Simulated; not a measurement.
Gas-phase electronic energies from the program, PBE0-D4/def2-TZVP geometries. CBS: MP2 limit from def2 TZ/QZ plus the TZ coupled-cluster correction, frozen cores. Functionals use def2-TZVPP. For Ge outer-core shells are correlated without core-valence functions, which leaves a few kJ/mol of doubt a bond. Scalar relativity is left out up to krypton. Each species was taken in one conformer, which may not be the lowest.

Consider the redistribution: `B[SiH2][CH2][GeH3]` + `C[SiH](F)CN` → `N[SiH2][CH2][GeH3]` + `BC[SiH](C)F`.

| level | ΔE (eV) |
| --- | --- |
| r2SCAN-D4 | -2.00 |
| ωB97X-V | -1.90 |
| PBE0 | -1.87 |
| MP2/def2-QZVPP | -2.10 |

Task: What does CCSD(T)/CBS give? (An estimate is asked.)

Result: the program gave: -1.97 eV. The listed levels differ from it by -0.03, 0.07, 0.10, -0.13 eV.

Largest T1 diagnostic among the species: 0.011.

From PBE to PBE0 (25 % exact exchange), in def2-TZVPP and without D4, ΔE moves by −0.05 eV. The D4 term adds −0.03 eV with B3LYP and −0.02 eV with PBE0; it sums over pairs of atoms, weighted by their polarisabilities, and B3LYP, whose exchange is more repulsive, gets the larger term.

B3LYP here is the variant with VWN-RPA as its local correlation; programs differ in this.

CCSD(T)/CBS has its own doubt, a few kJ/mol and more with outer-core shells, so smaller differences from it don't rank the levels.

Wall-clock times of runs on species here (13 atoms): PBE0-D4/def2-TZVPP single point (4 runs), 3.4 to 6 s each; wB97X-V/def2-TZVPP single point (4 runs), 8.5 to 13 s each; MP2/def2-QZVPP single point (4 runs), 34 to 55 s each; CCSD(T)/def2-TZVPP single point (4 runs), 3.9 to 5.3 min each. They ran on 4 threads of Arm Neoverse V1 or Arm Neoverse V2. The hosts were shared, so the times are rough. The program was a development build.
